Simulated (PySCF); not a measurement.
A species of formula C2H9FGeSi has this rotational fingerprint, computed with PySCF, PBE0-D3(BJ)/def2-SVP geometry optimisation, gas phase:

* Rotational constants: A = 3198, B = 1417, C = 1054 MHz
* Dipole components: |μa| = 0.61 D, |μb| = 1.84 D, |μc| = 0.87 D
* Inertial defect: -34.93 u·Å²
* κ: -0.66

Question: Which candidate fits, each taken in the one conformer that was computed?
A. `C[Si](C)(F)[GeH3]`
B. `[CH3:1][SiH2:2][C@H:3]([F:4])[GeH3:5]` with C1–Si2–C3–F4 -175°
C. `[CH3:1][SiH2:2][GeH2:3][CH2:4][F:5]` with C1–Si2–Ge3–C4 40°, Si2–Ge3–C4–F5 38°
D. `[CH3:1][C@H:2]([F:3])[GeH2:4][SiH3:5]` with C1–C2–Ge4–Si5 71°

Answer: B. It is C[SiH2][C@H](F)[GeH3], an asymmetric top, point group C1. The candidates at the same level (rigid rotor, commonest isotopes):

```
               SMILES  A (MHz)  B (MHz)  C (MHz)  μa (D)  μb (D)  μc (D)  Δ (u·Å²)  point group           rotor
  C[SiH2][GeH2][CH2]F     2684     1817     1246    0.23    0.16    1.36    -60.90           C1  asymmetric top
C[SiH2][C@H](F)[GeH3]     3198     1417     1054    0.61    1.84    0.87    -34.93           C1  asymmetric top
C[C@H](F)[GeH2][SiH3]     2991     1647     1373    0.55    0.96    1.16   -107.77           C1  asymmetric top
    C[Si](C)(F)[GeH3]     3239     1309     1278    0.63    0.01    1.85   -146.67      near Cs               –
```

`C[Si](C)(F)[GeH3]` has C 21 % too high; `C[SiH2][GeH2][CH2]F` has B 28 % too high; `C[C@H](F)[GeH2][SiH3]` has C 30 % too high. No structure here is proved a minimum.

Run times: 4 timed runs behind this (PBE0-D3(BJ)/def2-SVP geometry optimisation; inputs of 14 atoms) took 57 s to 2.2 min of wall time each, on one thread of various AMD EPYC, Arm Neoverse and Intel Xeon processors. The hosts were shared with other jobs.
